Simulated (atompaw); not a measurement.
PBE PAW (atompaw) dataset for Am, scalar-relativistic all-electron reference.

* Element: Am
* Generator: atompaw 4.2.0.5
* Type: PAW
* Functional: PBE
* Relativity: scalar-relativistic
* Frozen core: [Xe] 4f14 5d10
* Valence charge: 17
* Reference configuration: 5f6.5 6s2 6p6 6d0.5 7s2 7p0
* Partial waves: 6s (bound): rc 2.00 bohr; 7s (bound): rc 2.10 bohr; 6p (bound): rc 2.85 bohr; 7p (bound, empty): rc 2.85 bohr; 6d (bound): rc 2.85 bohr; 6d channel at 0.45 Ry: rc 2.85 bohr; 5f (bound): rc 1.30 bohr; 5f channel at 2.3 Ry: rc 1.30 bohr
* Local potential: bessel scheme, radius 2.05 bohr
* Core correction: smooth core density matched at 2.55 bohr
* Augmentation charge: besselshape compensation charge, radius 2.65 bohr; PAW radius 2.85 bohr; waves and projectors: custom rrkj vanderbiltortho

All-electron outer shells of the reference configuration (PBE, scalar-relativistic, ld1.x):

```tsv
shell	level (eV)	outermost node (bohr)	outermost maximum (bohr)
5p	-235.06	0.39	0.67
5d	-113.37	0.41	0.75
6s	-52.44	0.73	1.26
6p	-24.12	0.83	1.52
5f	-4.24	0.41	0.95
7s	-4.19	1.65	3.35
6d	-1.65	1.00	2.36
7p	-1.05	2.12	5.00
```

Task: Does this generation succeed?

Result: No. atompaw 4.2.0.5 stopped with "atompaw: The overlap operator has at least one negative eigenvalue!": the overlap operator built from these waves and projectors is not positive definite.

Run time: the atompaw run behind this lasted 19 s of wall time on one thread (processor not recorded).
